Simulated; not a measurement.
The numbers below are computed, except where a source is named.
Effect of the nuclear size on neutral livermorium, [Rn] 5f14 6d10 7s2 7p4. Code: a radial shooting solver on a logarithmic mesh with Libxc functionals. Model: Dirac Kohn-Sham, relativistic LDA (MacDonald-Vosko exchange, VWN5 correlation), spin-unpolarised, spherical densities, finite nucleus; open shells fill j = l - 1/2 first; Fermi nuclear charge, rms radius 6.12 fm. The rms radius is varied about that value; shifts are against it.

rms radius (fm)  total energy shift (eV)  density at nucleus (e/bohr^3)  1s1/2 shift (meV)  2s1/2 shift (meV)  6s1/2 shift (meV)  6p1/2 shift (meV)  7s1/2 shift (meV)  7p1/2 shift (meV)  7p3/2 shift (meV)
4.9287                             -1470                      6.147e+07            -507000            -114000               -630               -102              -93.6              -6.91               4.95
5.7185                              -497                      5.283e+07            -172000             -38400               -213              -34.7              -31.6              -2.35               1.68
6.1226                                 0                      4.927e+07              0.000              0.000              0.000              0.000              0.000              0.000              0.000
6.5573                               534                      4.594e+07             184000              41200                228               37.4               33.9               2.54              -1.81
7.0287                              1110                       4.28e+07             384000              85800                475               78.1               70.4               5.31              -3.78

Slopes of the eigenvalues against <r^2> in GHz/fm^2, as finite differences over the two radii next to the reference (eigenvalue slopes, not the field-shift constants of lines): 1s1/2 8360000, 2s1/2 1870000, 6s1/2 10400, 6p1/2 1690, 7s1/2 1540, 7p1/2 115, 7p3/2 -81.9.

Time and hardware: 5 timed runs behind this needed 0.25 s of wall time each, on one thread (processor not recorded).
